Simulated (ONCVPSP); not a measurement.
**Logarithmic derivatives: lead, ONCV**

| Item | Value |
| --- | --- |
| Element | lead |
| Generator | ONCVPSP 4.0.1 |
| Type | optimised norm-conserving Vanderbilt (ONCV) |
| Functional | PBE |
| Relativity | scalar-relativistic |
| Frozen core | [Xe] 4f14 |
| Valence charge | 14 |
| Reference configuration | 5d10 6s2 6p2 |
| Partial waves | 6s: rc 1.75 bohr, ncon 4, nbas 7, qcut 4.2 1/bohr, 2 projectors, debl 1.6 Ha; 6p: rc 2.55 bohr, ncon 4, nbas 7, qcut 3.2 1/bohr, 1 projector; 5d: rc 1.70 bohr, ncon 4, nbas 9, qcut 8.4 1/bohr, 2 projectors, debl 2.8 Ha |
| Local potential | polynomial inside 1.15 bohr (lpopt 4, dvloc0 1 Ha) |
| Core correction | Teter function, fcfact 4.75, rcfact 1.5 |

The phase is arctan(r·R′/R) of the radial function R(r), unwrapped; energies in Ha, scanned from -2 to 5 Ha. A pole is an energy at which the radial function vanishes at the test radius. The pseudo phase is shifted by a multiple of π to meet the all-electron one at the reference energy, and phase errors are pseudo minus all-electron; the curves can meet again beyond the range given. Levels narrower than the energy grid can be missing from the lists of poles.

Task: For each channel, where are the poles, and over which energies does the pseudopotential scatter like the atom?

Result:

```json
{"channel": "s", "radius (bohr)": "1.77", "reference energy (Ha)": "-0.44", "poles, all-electron": "3.38", "poles, pseudo": "3.40", "unbroken range about the reference energy with phases within 0.05 rad": "the whole range", "phase error 1 Ha above the reference energy (rad)": "+0.000"}
{"channel": "p", "radius (bohr)": "2.58", "reference energy (Ha)": "-0.13", "poles, all-electron": "1.12", "poles, pseudo": "-1.74, 1.07, 4.50", "unbroken range about the reference energy with phases within 0.05 rad": "-1.7 to 1.8", "phase error 1 Ha above the reference energy (rad)": "-0.007"}
{"channel": "d", "radius (bohr)": "1.72", "reference energy (Ha)": "-0.78", "poles, all-electron": "0.05", "poles, pseudo": "0.05", "unbroken range about the reference energy with phases within 0.05 rad": "the whole range", "phase error 1 Ha above the reference energy (rad)": "-0.000"}
```

Note: ghosts flagged at negative energy: s at -104.2 eV, p at -47.4 eV; GHOST(+) flagged for s at 273.6 eV. A true bound ghost makes a file unfit for plane-wave use.

Phases in the d channel:

```csv
E (Ha),all-electron,pseudo
-1.98,0.824,0.824
-1.62,0.388,0.388
-1.26,-0.480,-0.480
-0.90,-1.105,-1.105
-0.54,-1.373,-1.373
-0.18,-1.511,-1.511
0.18,-1.600,-1.600
0.54,-1.669,-1.669
0.90,-1.732,-1.732
1.26,-1.797,-1.797
1.62,-1.873,-1.873
1.98,-1.975,-1.975
2.34,-2.127,-2.126
2.70,-2.385,-2.385
3.06,-2.848,-2.849
3.42,-3.471,-3.472
3.78,-3.932,-3.933
4.14,-4.186,-4.187
4.50,-4.332,-4.332
4.86,-4.424,-4.425
```

Cost: the ONCVPSP run behind this took 4.8 s of wall time on one thread (processor not recorded).
